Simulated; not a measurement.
Frontier orbitals of `C[Se][Ge]([Cl])([Cl])[Se]C`.

Charge 0, multiplicity 1. Correlated methods include outer-core shells of Ge, Se, which these sets cover unevenly. Scalar relativity is left out up to krypton. The structure was optimised at the PBE0-D4/def2-TZVP level. It is one conformer, not always the lowest. Basis def2-TZVPP.

```csv
functional,HOMO (eV),LUMO (eV),gap (eV)
PBE,-5.80,-2.59,3.21
PBE0,-6.96,-1.73,5.23
r2SCAN0,-7.14,-1.64,5.50
CAM-B3LYP,-8.24,-0.76,7.48
ωB97X-V,-9.26,0.31,9.57
ωB97M-V,-9.12,0.16,9.28
```

Against PBE, PBE0 changes HOMO and LUMO by −1.16 and +0.86 eV, ωB97M-V by −3.32 and +2.75 eV. A gap of 3.21 eV thus becomes 9.28 eV for the same molecule, so an orbital gap means little without its functional. A positive LUMO is unbound and depends on the basis.

Wall time of a run on this molecule: PBE0-D4/def2-TZVP vibrational analysis, 3.4 min. It ran on one NVIDIA H100 GPU, with 4 threads of AMD EPYC 7R13. Shared host and GPU; development build.
